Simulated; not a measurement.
Basis sets compared for (MeMg-mu-OH)2 (C₂H₈Mg₂O₂). Charge 0, multiplicity 1. Geometry r2SCAN-D4/def2-SVP. The program on 4 threads of Intel Xeon 6975P-C on a shared host; times are rough, and most runs start from earlier orbitals.

```
atom   x (Å)   y (Å)   z (Å)
  C1  -2.208   1.577   2.323
  C2   2.205  -1.586  -2.320
 Mg3  -0.905   0.663   0.953
 Mg4   0.914  -0.642  -0.958
  O5   0.937   0.013   0.884
  O6  -0.927   0.010  -0.890
  H7  -1.698   2.306   2.979
  H8  -2.692   0.846   2.998
  H9  -3.031   2.129   1.832
 H10   1.633   0.014   1.546
 H11   2.246  -1.070  -3.297
 H12   3.248  -1.643  -1.958
 H13   1.900  -2.627  -2.539
 H14  -1.623   0.009  -1.552
```

Binding counts from free atoms (C triplet, Mg singlet, O triplet, H doublet) in the same basis, without a counterpoise term.

```tsv
level	functions	energy (Eh)	HOMO (eV)	LUMO (eV)	binding per atom (eV)	wall time
PBE-D4/def2-SVP	132	-630.9629	-5.32	-1.25	3.69	0.85 s
PBE0-D4/def2-SVP	132	-631.0210	-6.54	-0.58	3.63	1.2 s
```

Question: Estimate the rows for PBE-D4/def2-TZVP (with forces), PBE0-D4/def2-TZVP.

Answer: 
```json
{"level": "PBE-D4/def2-TZVP (with forces)", "functions": "236", "energy (Eh)": "-631.3746", "HOMO (eV)": "-5.38", "LUMO (eV)": "-1.43", "binding per atom (eV)": "3.66", "wall time": "1.6 s"}
{"level": "PBE0-D4/def2-TZVP", "functions": "236", "energy (Eh)": "-631.4273", "HOMO (eV)": "-6.57", "LUMO (eV)": "-0.74", "binding per atom (eV)": "3.59", "wall time": "2.9 s"}
```
